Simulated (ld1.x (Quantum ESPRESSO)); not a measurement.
# magnesium ultrasoft: all-electron and pseudo phase curves

| Item | Value |
| --- | --- |
| Element | Mg (Z = 12) |
| Generator | ld1.x (Quantum ESPRESSO) 7.5 |
| Type | ultrasoft |
| Functional | PBEsol |
| Relativity | scalar-relativistic |
| Frozen core | [He] |
| Valence charge | 10 |
| Reference configuration | 2s2 2p6 3s2 3p0 |
| Partial waves | 2s (bound): rcut 1.10, rcutus 1.20 bohr; 3s (bound): rcut 1.10, rcutus 1.20 bohr; 2p (bound): rcut 1.30, rcutus 1.50 bohr; 3p (bound, empty): rcut 1.30, rcutus 1.50 bohr |
| Local potential | all-electron potential smoothed inside 1.25 bohr (lloc = -2) |
| Core correction | none |
| Augmentation charge | PSQ, radius 0.80 bohr |

The phase is arctan(r·u′/u) with u = r·R(r), unwrapped; energies in Ry, scanned from -8 to 5 Ry. A pole is an energy at which the radial function vanishes at the test radius. The pseudo phase is shifted by a multiple of π to meet the all-electron one at the reference energy, and phase errors are pseudo minus all-electron; the curves can meet again beyond the range given. Levels narrower than the energy grid can be missing from the lists of poles.

| channel | radius (bohr) | reference energy (Ry) | poles, all-electron | poles, pseudo | unbroken range about the reference energy with phases within 0.05 rad | phase error 1 Ry above the reference energy (rad) |
| --- | --- | --- | --- | --- | --- | --- |
| s | 1.64 | -0.34 | -5.63 | -5.63 | the whole range | -0.000 |
| p | 1.64 | -0.10 | -3.15 | -3.15 | the whole range | +0.000 |

Phases in the s channel:

```csv
E (Ry),all-electron,pseudo
-8.00,1.303,1.303
-7.76,1.292,1.292
-7.52,1.279,1.279
-7.28,1.262,1.262
-7.04,1.239,1.239
-6.80,1.204,1.204
-6.56,1.141,1.141
-6.32,0.990,0.990
-6.08,0.236,0.236
-5.84,-1.316,-1.316
-5.60,-1.591,-1.591
-5.36,-1.681,-1.681
-5.12,-1.727,-1.727
-4.88,-1.757,-1.757
-4.64,-1.780,-1.780
-4.40,-1.798,-1.798
-4.16,-1.814,-1.814
-3.92,-1.829,-1.829
-3.68,-1.843,-1.843
-3.44,-1.857,-1.857
-3.20,-1.872,-1.872
-2.96,-1.887,-1.887
-2.72,-1.902,-1.902
-2.48,-1.919,-1.919
-2.24,-1.937,-1.937
-2.00,-1.956,-1.956
-1.76,-1.978,-1.978
-1.52,-2.002,-2.002
-1.28,-2.029,-2.029
-1.04,-2.060,-2.060
-0.80,-2.095,-2.095
-0.56,-2.137,-2.137
-0.32,-2.186,-2.186
-0.08,-2.244,-2.244
0.16,-2.314,-2.314
0.40,-2.401,-2.401
0.64,-2.507,-2.507
0.88,-2.639,-2.639
1.12,-2.799,-2.799
1.36,-2.988,-2.989
1.60,-3.198,-3.199
1.84,-3.413,-3.415
2.08,-3.615,-3.617
2.32,-3.792,-3.794
2.56,-3.938,-3.941
2.80,-4.058,-4.060
3.04,-4.155,-4.157
3.28,-4.233,-4.236
3.52,-4.298,-4.300
3.76,-4.352,-4.354
4.00,-4.397,-4.399
4.24,-4.436,-4.438
4.48,-4.469,-4.471
4.72,-4.498,-4.500
4.96,-4.523,-4.526
```

Run time: the calculation behind this took 0.54 s on one thread (processor not recorded).
